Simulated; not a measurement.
## Reading a saddle point

A first-order saddle point of CH8OSi2, closed shell, PBE0-D4/def2-TZVP, with one imaginary mode of 459i cm⁻¹:

Si1  (-0.263, 0.312, -0.487)
O2  (0.342, 1.439, 0.985)
C3  (1.351, 0.325, -1.172)
H4  (1.206, 1.344, 0.380)
H5  (-1.319, 1.227, -1.008)
Si6  (-1.092, -1.535, 0.674)
H7  (0.026, 2.353, 1.010)
H8  (1.572, 0.944, -2.038)
H9  (1.977, -0.559, -1.095)
H10  (-1.969, -1.136, 1.808)
H11  (0.051, -2.328, 1.199)
H12  (-1.884, -2.386, -0.254)
(Å)

Program: an electronic-structure code. Basis: def2-TZVPP and def2-QZVPP. Cores are frozen in the correlated methods. Extrapolation: Hartree–Fock as exp(−7.88 √X), correlation as X^−2.97.

Task: Which contacts change along the imaginary mode, and what lies on either side? (Judge from chemistry; the calculation decides.)

Result: The calculation gives: The step is CH₈OSi₂ ([CH3][SiH]([OH])[SiH3]) → CH₆Si₂ ([CH2][SiH][SiH3]) + H₂O, with the molecules in contact on both sides. Shortening one way: O2–H4; lengthening the same way: Si1–O2, C3–H4.
| pair | one side (Å) | saddle (Å) | other side (Å) |
| --- | --- | --- | --- |
| O2–H4 | 3.20 | 1.06 | 0.97 |
| Si1–O2 | 1.66 | 1.95 | 2.55 |
| C3–H4 | 1.09 | 1.86 | 2.83 |

Task: Which side is lower, and how far does the saddle lie above each? (Judge from chemistry; the value comes from the calculation.)

Result: The calculation gives: The side with Si1–O2, C3–H4 short is lower by 2.923 eV; the saddle lies 3.152 eV above it and 0.230 eV above the other (CCSD(T) at an estimated basis limit (MP2 extrapolated from triple and quadruple zeta, plus CCSD(T) − MP2 in triple zeta); electronic energies).

No T1 diagnostic of these runs exceeds 0.015.

Labels in which every atom is bracketed show which atoms are joined, not bond orders.

For scale, one of the runs: CCSD(T)/def2-TZVPP, 258 basis functions, launched by `dft run in.yaml --threads 4 --pin off --events-out ev --progress --plain --max-ram 9574MiB`. Time: 120 s of wall clock on 4 CPU threads of an Arm Neoverse V2; the host was shared. Peak host memory: 5.6 GiB.
